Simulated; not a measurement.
Results of a calculation; reference values are marked as such.
All-electron atom: Er II in [Xe] 4f12 6s1.

Code: a radial shooting solver on a logarithmic mesh with Libxc functionals. Model: Dirac Kohn-Sham, PBE, spin-unpolarised, spherical densities, finite nucleus; open shells fill j = l - 1/2 first; Fermi nuclear charge, rms radius 5.2516 fm.

Energy parts (eV):
total: -356419.44
kinetic: 393309.87
electron-nucleus: -881399.76
Hartree: 139265.70
exchange-correlation: -7595.25

Orbitals (lengths in bohr, moments of r in powers of bohr):
orbital  occ.  eigenvalue (eV)   <1/r>  small-component weight
1s1/2       2        -57300.42   77.54                6.48e-02
2s1/2       2        -9626.414   18.65                1.45e-02
2p1/2       2        -9170.278   18.63                1.45e-02
2p3/2       4        -8253.423   16.15                1.33e-02
3s1/2       2        -2161.783   6.826                4.66e-03
3p1/2       2        -1961.389   6.742                4.60e-03
3p3/2       4        -1768.820   6.110                4.27e-03
3d3/2       4        -1425.743   5.995                4.15e-03
3d5/2       6        -1383.656   5.841                4.05e-03
4s1/2       2        -431.5941   2.855                1.50e-03
4p1/2       2        -351.4735   2.746                1.41e-03
4p3/2       4        -308.1589   2.527                1.29e-03
4d3/2       4        -176.2358   2.305                1.11e-03
4d5/2       6        -168.3662   2.251                1.07e-03
4f5/2       6         -10.2558   1.659                6.38e-04
4f7/2       6          -9.1736   1.629                6.20e-04
5s1/2       2         -58.3763   1.063                3.00e-04
5p1/2       2         -36.8203  0.9305                2.34e-04
5p3/2       4         -31.4672  0.8526                2.02e-04
5d3/2       0          -6.8342  0.4802                6.31e-05
5d5/2       0          -6.5576  0.4630                5.85e-05
6s1/2       1          -9.0547  0.3461                3.59e-05
6p1/2       0          -5.7782  0.2728                2.25e-05
6p3/2       0          -5.3605  0.2569                2.05e-05

The highest occupied level is 6s1/2 at -9.055 eV. For comparison, the ionisation energy in NIST's Atomic Spectra Database is 11.92 eV (semi-empirical). In exact Kohn-Sham theory the highest level is minus the ionisation energy, but local and semilocal functionals leave it too shallow, through self-interaction and a potential that decays too fast; potentials with the right tail come closer. Summed over all electrons, <r^2> = 52.61 bohr^2, which gives a Langevin (diamagnetic) susceptibility term of -41.7 x 10^-6 cm^3/mol.

Beside tabulated values, note that spin-unpolarised runs miss the spin-polarisation part of the exchange energy of open shells.

The run behind this took 0.25 s of wall time on one thread (processor not recorded).
